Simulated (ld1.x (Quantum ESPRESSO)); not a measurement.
**Pm (Z = 61): what ld1.x (Quantum ESPRESSO) 7.5 does with a changed input**

Command:

```bash
ld1.x < Pm.in > Pm.out
```

Input:

```
&input
   title='Pm', zed=61., rel=1, dft='PBESOL', iswitch=3,
   config='[Xe] 4f4 5d0 5f-2 6s0 6p0',
   nld=4, rlderiv=2.60, eminld=-7.0, emaxld=5.0, deld=0.02
 /
 &inputp
   pseudotype=2, tm=.false., lloc=2,
   nlcc=.true., new_core_ps=.true.,
   file_pseudopw='Pm.UPF', file_wfcaegen='ae.wfc', file_wfcncgen='nc.wfc', file_beta='beta', file_chi='chi'
 /
4
5S  1  0   2.00   0.00  1.65  1.65  0.0
5P  2  1   6.00   0.00  2.25  2.25  0.0
5F  4  3  -2.00   0.05  2.40  2.40  0.0
5D  3  2   0.00   0.00  1.85  1.85  0.0
 &test
   configts(1)='5s2 5p6 5d0 6s0 6p0'
 /
```

Output (end):

```
     Ekin =   21365.388461 Ry,   10682.694230 Ha,  290690.918852 eV
     Encl =  -48585.037820 Ry,  -24292.518910 Ha, -661033.114944 eV
     Eh   =    7636.760926 Ry,    3818.380463 Ha,  103903.425615 eV
     Exc  =    -448.116845 Ry,    -224.058422 Ha,   -6096.940273 eV

     normalization and overlap integrals

     s(1S/1S) =  1.000000  <r> =   0.0232  <r2> =    0.0007  r(max) =   0.0148
     s(2S/2S) =  1.000000  <r> =   0.0990  <r2> =    0.0116  r(max) =   0.0843
     s(2P/2P) =  1.000000  <r> =   0.0871  <r2> =    0.0093  r(max) =   0.0673
     s(3S/3S) =  1.000000  <r> =   0.2607  <r2> =    0.0776  r(max) =   0.2379
     s(3P/3P) =  1.000000  <r> =   0.2589  <r2> =    0.0777  r(max) =   0.2350
     s(4S/4S) =  1.000000  <r> =   0.5922  <r2> =    0.3956  r(max) =   0.5497
     s(4P/4P) =  1.000000  <r> =   0.6266  <r2> =    0.4464  r(max) =   0.5779
     s(3D/3D) =  1.000000  <r> =   0.2363  <r2> =    0.0657  r(max) =   0.1924
     s(5S/5S) =  1.000000  <r> =   1.4047  <r2> =    2.2124  r(max) =   1.2701
     s(5P/5P) =  1.000000  <r> =   1.6114  <r2> =    2.9270  r(max) =   1.4393
     s(4D/4D) =  1.000000  <r> =   0.6850  <r2> =    0.5442  r(max) =   0.6000
     s(4F/4F) =  1.000000  <r> =   0.9367  <r2> =    1.1278  r(max) =   0.6229
     s(5D/5D) =  1.000000  <r> =   2.2271  <r2> =    5.6728  r(max) =   1.8948
     s(6S/6S) =  1.000000  <r> =   3.2290  <r2> =   11.5973  r(max) =   3.0091
     s(6P/6P) =  1.000000  <r> =   3.7888  <r2> =   15.9929  r(max) =   3.5400

     ------------------------ End of All-electron run ------------------------

     --------------------- Generating NC pseudopotential ---------------------

      Generating local pot.: lloc=2, matching radius rcloc =   1.8500

      Computing core charge for nlcc:

       r > 1.07 : true rho core
      Core charge pseudized with two Bessel functions
      Integrated core pseudo-charge :  22.80

      Wfc   5S  rcut= 1.631  Estimated cut-off energy=       48.52 Ry
     l=   0 Node at 0.51639987
      This function has    1 nodes for 0 < r <    1.631

 %%%%%%%%%%%%%%%%%%%%%%%%%%%%%%%%%%%%%%%%%%%%%%%%%%%%%%%%%%%%%%%%%%%%%%%%%%%%%%
     Error in routine compute_phi (1):
     phi has nodes before r_c
 %%%%%%%%%%%%%%%%%%%%%%%%%%%%%%%%%%%%%%%%%%%%%%%%%%%%%%%%%%%%%%%%%%%%%%%%%%%%%%

     stopping ...
```

Q: This input was made by a single change from one that runs to its end. What was changed?

A: The change: tm switched. The program stops during the generation: "compute_phi: phi has nodes before r_c".

Run times: of two timed runs behind this (1 unconverged or failed), the shorter lasted 0.17 s of wall time and the longer 4.4 s, on one thread (processor not recorded).
